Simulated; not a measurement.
`C#C[SiH](F)CF` + H–F → `C#C[SiH](F)F` + `CF` at 400 K and 1 bar (ligand exchange at the Si–C bond).

Isolated molecules relaxed with PBE0-D4/def2-TZVP; ΔE leaves out vibrations. CCSD(T)/CBS adds triple-zeta CCSD(T) − MP2 to the extrapolated MP2 energy (def2 sets, frozen cores). This one scheme is used for every species. One conformer a species, not always the lowest.

```json
{"species": "`C#C[SiH](F)CF`", "CCSD(T)/CBS energy (Eh)": "-605.22886", "H − E (kJ/mol)": "195.2", "S (J/(mol·K))": "396.9"}
{"species": "H–F", "CCSD(T)/CBS energy (Eh)": "-100.39570", "H − E (kJ/mol)": "36.5", "S (J/(mol·K))": "182.2"}
{"species": "`C#C[SiH](F)F`", "CCSD(T)/CBS energy (Eh)": "-566.05448", "H − E (kJ/mol)": "117.2", "S (J/(mol·K))": "346.2"}
{"species": "`CF`", "CCSD(T)/CBS energy (Eh)": "-139.63461", "H − E (kJ/mol)": "117.5", "S (J/(mol·K))": "234.3"}
```

H − E and S are ideal-gas, rigid-rotor, harmonic terms from PBE0-D4/def2-TZVP, for one conformer and one mirror image of each species. 1 Eh = 2625.50 kJ/mol, R = 8.31446 J/(mol·K).

Problem. By hand: ΔE, ΔH, ΔS and ΔG.

Solution. ΔE = (-566.05448) + (-139.63461) − (-605.22886) − (-100.39570) = -0.06453 Eh = -169.4 kJ/mol. Δ(H − E) = 117.2 + 117.5 − 195.2 − 36.5 = 3.0, so ΔH = -166.4 kJ/mol. ΔS = 346.2 + 234.3 − 396.9 − 182.2 = 1.4 J/(mol·K). ΔG = -166.4 − 400 × (1.4)/1000 = -167.0 kJ/mol.

Problem. By hand: the equilibrium constant, and the temperature at which ΔG would vanish if ΔH and ΔS stayed fixed.

Solution. log₁₀ K = −ΔG/(RT ln 10) = 21.8. ΔH and −TΔS have one sign here, so there is no such temperature.

The number of gas molecules stays the same, so ΔS is small and ΔH decides. A doubt of 5 kJ/mol in ΔE shifts log₁₀ K by 0.7 here. Other conformers and mirror images would add mixing entropy, several J/(mol·K) or more a flexible species. Modes under 60 cm⁻¹, often nearly free rotors, make the harmonic entropy too high. These are equilibria of isolated gas molecules and say nothing of rates. Largest T1 diagnostic: 0.013 (customary marks: 0.02 for closed shells, 0.045 for open ones).

ΔS is within the doubt of such terms, so its sign, and with it that verdict, could turn.

Wall-clock times of runs on species here (2 to 10 atoms): PBE0-D4/def2-TZVP relaxation (4 runs), 0.76 to 26 s each; PBE0-D4/def2-TZVP vibrational analysis (4 runs), 1.2 s to 2.7 min each. They ran on 2 to 4 threads (processor not recorded). The program was a development build.
